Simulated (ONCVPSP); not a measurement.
# Scattering properties, ONCV potential for No (Z = 102)

| Property | Result |
| --- | --- |
| Element | No |
| Generator | ONCVPSP 4.0.1 |
| Type | optimised norm-conserving Vanderbilt (ONCV) |
| Functional | Wu-Cohen |
| Relativity | scalar-relativistic |
| Frozen core | [Xe] 4f14 5d10 5f13 |
| Valence charge | 11 |
| Reference configuration | 6s2 6p6 6d1.5 7s1.5 |
| Partial waves | 6s+7s: rc 2.20 bohr, ncon 5, nbas 9, qcut 6 1/bohr, 2 projectors; 6p: rc 1.55 bohr, ncon 3, nbas 7, qcut 5.9 1/bohr, 3 projectors, debl 3 Ha; 6d: rc 2.50 bohr, ncon 5, nbas 9, qcut 3.8 1/bohr, 1 projector; f scattering state at 0.46 Ha: rc 2.70 bohr, ncon 4, nbas 7, qcut 3.6 1/bohr, 3 projectors, debl 0.4 Ha |
| Local potential | polynomial inside 1.10 bohr (lpopt 5, dvloc0 -1 Ha) |
| Core correction | polynomial model core, fcfact 0.45 |

The phase is arctan(r·R′/R) of the radial function R(r), unwrapped; energies in Ha, scanned from -4 to 5 Ha. A pole is an energy at which the radial function vanishes at the test radius. The pseudo phase is shifted by a multiple of π to meet the all-electron one at the reference energy, and phase errors are pseudo minus all-electron; the curves can meet again beyond the range given. Levels narrower than the energy grid can be missing from the lists of poles.

| channel | radius (bohr) | reference energy (Ha) | poles, all-electron | poles, pseudo | unbroken range about the reference energy with phases within 0.05 rad | phase error 1 Ha above the reference energy (rad) |
| --- | --- | --- | --- | --- | --- | --- |
| s | 2.23 | -0.19 | -2.41, 3.00 | -2.41, 2.97 | below 4.9 | -0.000 |
| p | 1.58 | -1.07 | 1.57 | 1.57 | the whole range | +0.000 |
| d | 2.53 | -0.05 | 0.73, 4.95 | 0.62, 1.08 | below 0.7 | -2.959 |
| f | 2.74 | 0.46 | -0.37, 2.23 | -0.41, 2.21, 3.98, 4.65 | -0.3 to 2.9 | -0.000 |

Note: ghosts flagged at negative energy: s at -172.9 eV, f at -11.5 eV; GHOST(+) flagged for d at 25.4 eV, f at 126.9 eV, p at 189.5 eV. A true bound ghost makes a file unfit for plane-wave use.

Phases in the p channel:

```csv
E (Ha),all-electron,pseudo
-3.98,1.101,1.100
-3.50,0.998,0.998
-3.02,0.826,0.826
-2.54,0.502,0.502
-2.06,-0.080,-0.080
-1.58,-0.700,-0.700
-1.10,-1.066,-1.066
-0.62,-1.260,-1.260
-0.14,-1.374,-1.374
0.34,-1.450,-1.450
0.82,-1.506,-1.506
1.30,-1.550,-1.550
1.78,-1.587,-1.587
2.26,-1.621,-1.621
2.74,-1.653,-1.653
3.22,-1.687,-1.687
3.70,-1.724,-1.724
4.18,-1.768,-1.768
4.66,-1.824,-1.823
```

Time and hardware: the ONCVPSP run behind this needed 8.7 s of wall time on one thread (processor not recorded).
